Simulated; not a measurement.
At3+, configuration [Xe] 4f14 5d10 6p2 5f2 (not the ground configuration). All-electron calculation, Dirac Kohn-Sham, LDA (Slater exchange, Perdew-Wang correlation), spin-unpolarised, spherical densities, finite nucleus; open shells fill j = l - 1/2 first; Fermi nuclear charge, rms radius 5.5391 fm. Program: a radial shooting solver on a logarithmic mesh with Libxc functionals.

Unscreened Slater integrals over Kohn-Sham orbitals (eV). Large and small components are both included. Empty in this configuration: 6p3/2.

integral          value
F0(5f5/2,5f5/2)  9.7443
F2(5f5/2,5f5/2)  4.7070
F4(5f5/2,5f5/2)  2.9833
F0(5f5/2,6p1/2)  10.657
G2(5f5/2,6p1/2)  4.7214
F0(5f5/2,5d5/2)  12.616
F2(5f5/2,5d5/2)  4.5248
F4(5f5/2,5d5/2)  2.5658
G1(5f5/2,5d5/2)  4.4394
G3(5f5/2,5d5/2)  2.6619
G5(5f5/2,5d5/2)  1.8662
F0(5f5/2,5d3/2)  12.673
F2(5f5/2,5d3/2)  4.4157
G1(5f5/2,5d3/2)  4.2155
G3(5f5/2,5d3/2)  2.5298
F0(5f5/2,6p3/2)  10.191
F2(5f5/2,6p3/2)  5.1391
G2(5f5/2,6p3/2)  4.4854
G4(5f5/2,6p3/2)  3.1067
F0(6p1/2,6p1/2)  11.842
F0(6p1/2,5d5/2)  14.195
G3(6p1/2,5d5/2)  1.9580
F0(6p1/2,5d3/2)  14.268
G1(6p1/2,5d3/2)  2.0908
F0(6p1/2,6p3/2)  11.242
G2(6p1/2,6p3/2)  5.9704
F0(5d5/2,5d5/2)  21.783
F2(5d5/2,5d5/2)  11.492
F4(5d5/2,5d5/2)  7.7431
F0(5d5/2,5d3/2)  22.118
F2(5d5/2,5d3/2)  11.656
G2(5d5/2,5d3/2)  11.633
G4(5d5/2,5d3/2)  7.8416
F0(5d5/2,6p3/2)  13.072
F2(5d5/2,6p3/2)  4.3612
G1(5d5/2,6p3/2)  1.4834
G3(5d5/2,6p3/2)  1.3577
F0(5d3/2,5d3/2)  22.474
F2(5d3/2,5d3/2)  11.853
F0(5d3/2,6p3/2)  13.130
F2(5d3/2,6p3/2)  4.2368
G1(5d3/2,6p3/2)  1.3321
G3(5d3/2,6p3/2)  1.2526
F0(6p3/2,6p3/2)  10.753
F2(6p3/2,6p3/2)  5.9228

The calculation behind this took 0.24 s (wall time) on one thread of Arm Neoverse N1. The host was shared, so the time is rough.
